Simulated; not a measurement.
Program: an electronic-structure code. Geometries: PBE0-D4/def2-TZVP. ΔE: electronic, gas phase. CCSD(T)/CBS is the MP2 limit (def2-TZVPP, def2-QZVPP) plus CCSD(T) − MP2 in def2-TZVPP, frozen cores. This one scheme is used for every species. One conformer a species, not always the lowest. Close contacts that the SMILES don't draw, and that count in the energies: O···B 1.66 Å in `BC(O)O`.

Reaction (formal exchange of groups at a B–C bond): `BC(O)O` + `CC[SiH2]F` → `B[SiH](F)CC` + `OCO`

| species | CCSD(T)/CBS(def2) energy (Eh) |
| --- | --- |
| `BC(O)O` | -216.16362 |
| `CC[SiH2]F` | -469.26003 |
| `B[SiH](F)CC` | -494.62092 |
| `OCO` | -190.79619 |

Q: Work out ΔE.

A: ΔE = (-494.62092) + (-190.79619) − (-216.16362) − (-469.26003) = 0.00654 Eh = +17.2 kJ/mol.

Largest T1 diagnostic among the species: 0.013.

In def2-TZVPP, CCSD(T) changes the Hartree–Fock value by +35.3 kJ/mol (the triples alone add +7.1 kJ/mol) and MP2 changes it by +43.6 kJ/mol. From PBE to PBE0 (25 % exact exchange), in def2-TZVPP and without D4, ΔE moves by −9.0 kJ/mol.

Wall times of runs on species here: PBE0-D4/def2-TZVP vibrational analysis (2 runs), 98 s to 1.7 min each. They ran on 2 threads of AMD EPYC 7R13 or Arm Neoverse V1, plus one NVIDIA H100 GPU for one of the runs. Shared hosts and GPUs; development build.
